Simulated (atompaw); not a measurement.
Building the PAW (atompaw) potential for protactinium (Pa) (LDA (PW92), scalar-relativistic).

```
Element                 : Pa
Generator               : atompaw 4.2.0.5
Type                    : PAW
Functional              : LDA (PW92)
Relativity              : scalar-relativistic
Frozen core             : [Rn]
Valence charge          : 5
Reference configuration : 5f2 6d2 7s1 7p0
Partial waves           : 7s (bound): rc 3.00 bohr; 7s channel at 0.15 Ry: rc 3.00 bohr; 7p (bound, empty): rc 3.00 bohr; 7p channel at 0.6 Ry: rc 3.00 bohr; 6d (bound): rc 2.85 bohr; 6d channel at 0.45 Ry: rc 2.85 bohr; 5f (bound): rc 2.05 bohr; 5f channel at 2.35 Ry: rc 3.00 bohr
Local potential         : troulliermartins scheme with l = 4 at 0.5 Ry, radius 2.30 bohr
Core correction         : smooth core density matched at 2.85 bohr
Augmentation charge     : gaussian compensation charge, radius 2.70 bohr; PAW radius 3.00 bohr; waves and projectors: custom rrkj gramschmidtortho
```

All-electron outer shells of the reference configuration (LDA (PW92), scalar-relativistic, ld1.x):

```json
{"shell": "6s", "level (eV)": "-45.09", "outermost node (bohr)": "0.80", "outermost maximum (bohr)": "1.39"}
{"shell": "6p", "level (eV)": "-21.77", "outermost node (bohr)": "0.91", "outermost maximum (bohr)": "1.65"}
{"shell": "7s", "level (eV)": "-4.03", "outermost node (bohr)": "1.80", "outermost maximum (bohr)": "3.58"}
{"shell": "6d", "level (eV)": "-2.06", "outermost node (bohr)": "1.10", "outermost maximum (bohr)": "2.53"}
{"shell": "5f", "level (eV)": "-1.74", "outermost node (bohr)": "0.45", "outermost maximum (bohr)": "1.11"}
{"shell": "7p", "level (eV)": "-1.13", "outermost node (bohr)": "2.28", "outermost maximum (bohr)": "5.22"}
```

Problem. Is a potential produced?

Solution. No. atompaw 4.2.0.5 stopped with "atompaw: The overlap operator has at least one negative eigenvalue!": the overlap operator built from these waves and projectors is not positive definite.

Timing: the atompaw run behind this lasted 11 s of wall time on one thread (processor not recorded).
